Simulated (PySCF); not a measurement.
MgO, SMILES [O]=[Mg]. Heavy atoms are numbered as in [Mg:1]=[O:2].

Coordinates come from a B3LYP-D3(BJ)/def2-TZVPD optimisation.

All values below come from PySCF with M06-2X/def2-TZVPD.

Atomic charges (e), one atom of each kind:

```csv
atom,IAO,meta-Löwdin
Mg1,1.32,?
O2,-1.32,?
```

**Question.** Some entries are withheld; supply them. (Estimate from the structure and the level; the computed values follow.)

**Answer.** 
- Mg1, meta-Löwdin: 1.22
- O2, meta-Löwdin: -1.22
